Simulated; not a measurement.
Program: an electronic-structure code.

The input (input.yaml):

```yaml
crystal:
  lattice:
    - [6.98, 0.0, 0.0]
    - [0.0, 6.98, 0.0]
    - [0.0, 0.0, 6.98]
  atoms:
    - { symbol: Li, position: [-0.01231786, 0.00101106, -0.00056933] }
    - { symbol: Li, position: [0.5125427, 0.00022239, -0.00059965] }
    - { symbol: Li, position: [0.01167101, 0.48477538, -0.00036248] }
    - { symbol: Li, position: [-0.00531672, -0.00678241, 0.49952418] }
    - { symbol: Li, position: [0.24957097, 0.24190787, 0.26001575] }
    - { symbol: Li, position: [0.48780355, 0.48443372, -0.00036627] }
    - { symbol: Li, position: [0.50473624, -0.00692395, 0.49949898] }
    - { symbol: Li, position: [0.74954466, 0.26047378, 0.25839095] }
    - { symbol: Li, position: [-0.00066204, 0.51192811, 0.49973358] }
    - { symbol: Li, position: [0.24922647, 0.75141738, 0.2464397] }
    - { symbol: Li, position: [0.2495571, 0.24192935, 0.73947733] }
    - { symbol: Li, position: [0.49963043, 0.51162784, 0.49971423] }
    - { symbol: Li, position: [0.74905305, 0.75265554, 0.225335] }
    - { symbol: Li, position: [0.74953388, 0.2607532, 0.74114913] }
    - { symbol: Li, position: [0.2492096, 0.75138828, 0.7530766] }
    - { symbol: Li, position: [0.74902079, 0.75318587, 0.7748293] }
    - { symbol: H, position: [0.75096716, 0.88840457, 0.0008237] }
basis:
  ecutwfc: 420.0
kpoints:
  mp_grid: { grid: [3, 3, 3] }
hamiltonian:
  xc: pbesol
scf:
  occupations: { method: fermi_dirac, width: 0.1 }
  lower_state_search: "off"
  max_iter: 61
neb:
  images: 5
  f_tol: 0.03
  initial_path: linear
  max_iterations: 8
  final_atoms:
    - { symbol: Li, position: [-0.00853439, -0.00863922, -1.984e-05] }
    - { symbol: Li, position: [0.49711396, 0.00263222, -0.00012376] }
    - { symbol: Li, position: [-0.00929626, 0.51109909, -3.205e-05] }
    - { symbol: Li, position: [0.00378778, 0.00567232, 0.49969172] }
    - { symbol: Li, position: [0.24795988, 0.2503123, 0.24744972] }
    - { symbol: Li, position: [0.49463151, 0.49660044, -0.0001124] }
    - { symbol: Li, position: [0.50200996, -0.00149807, 0.49991446] }
    - { symbol: Li, position: [0.7456831, 0.25127858, 0.25521382] }
    - { symbol: Li, position: [0.00464831, 0.49519485, 0.49968981] }
    - { symbol: Li, position: [0.25453046, 0.75047268, 0.25306953] }
    - { symbol: Li, position: [0.24801606, 0.25032482, 0.75207822] }
    - { symbol: Li, position: [0.50225768, 0.5034508, 0.49993039] }
    - { symbol: Li, position: [0.75907459, 0.75013619, 0.23961948] }
    - { symbol: Li, position: [0.74589404, 0.25127332, 0.74457829] }
    - { symbol: Li, position: [0.2539237, 0.7504901, 0.74712006] }
    - { symbol: Li, position: [0.75887913, 0.75012755, 0.759768] }
    - { symbol: H, position: [0.87448133, 0.75246034, -0.00057443] }
  order_check: true
  n_images: 5
```

Command:

```bash
$ dft run input.yaml --threads 2 --pin off --max-ram 5120MiB --backend cpu --events-out ev --progress --plain --runs-dir out
```

Problem. What happens when this is run?

Solution. The program refused the input.

```
Error: YAML parse error: error: line 58 column 3: unknown field `n_images`, expected one of images, spring, climbing, order_check, relax_end_points, f_tol, exx_force_gate, max_iterations, max_displacement, density_extrapolation, optimiser, initial_path, freeze_fraction, magnetization_jump, magnetization_bend, levels_near_fermi, parallel_images, constraints, final_atoms
  --> <input>:58:3
   |
56 |     - { symbol: H, position: [0.87448133, 0.75246034, -0.00057443] …
57 |   order_check: true
58 |   n_images: 5
   |   ^ unknown field `n_images`, expected one of images, spring, climbing, order_check, relax_end_points, f_tol, exx_force_gate, max_iterations, max_displacement, density_extrapolation, optimiser, initial_path, freeze_fraction, magnetization_jump, magnetization_bend, levels_near_fermi, parallel_images, constraints, final_atoms
59 | checkpoint: { write: ck, compress: false, write_wavefunctions: fals…
```

The PBEsol path search behind this (17 atoms in its input) lasted 0.02 s of wall time on 2 threads of AMD EPYC 9R45 (Zen 5). The host was shared, and the program was a development build.
